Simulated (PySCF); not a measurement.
## Excitation energy of Po²⁺ by level of theory

Po²⁺ [Xe] 4f14 5d10 6s2 6p2 (3P) → Po²⁺ [Xe] 4f14 5d10 6s1 6p2 7s1 (5P), as a difference of total energies. Calculation: PySCF 2.14, in aug-cc-pVTZ-PP with one added diffuse shell each of d, f type with ECP60MDF (6s5p5d3f, 67 functions); scalar relativity through the core potential. Correlated levels: valence: 5s2 5p6 5d10 frozen. The calculations carry no spin-orbit coupling.

| method | excitation energy (cm⁻¹) |
| --- | --- |
| UHF | 168410 |
| LDA | 187430 |
| wB97M-V | 181780 |
| BHandHLYP | 183320 |
| MP2 (valence) | 173580 |
| SCS-MP2 (valence) | 176130 |

Spin-orbit coupling is strong in these open shells (close to jj coupling). The scalar numbers leave it out and a first-order estimate fails, so it can dominate the gap to the real levels.

The promoted electron is Rydberg-like, and one or two diffuse shells describe it only roughly, which tends to raise the upper state.
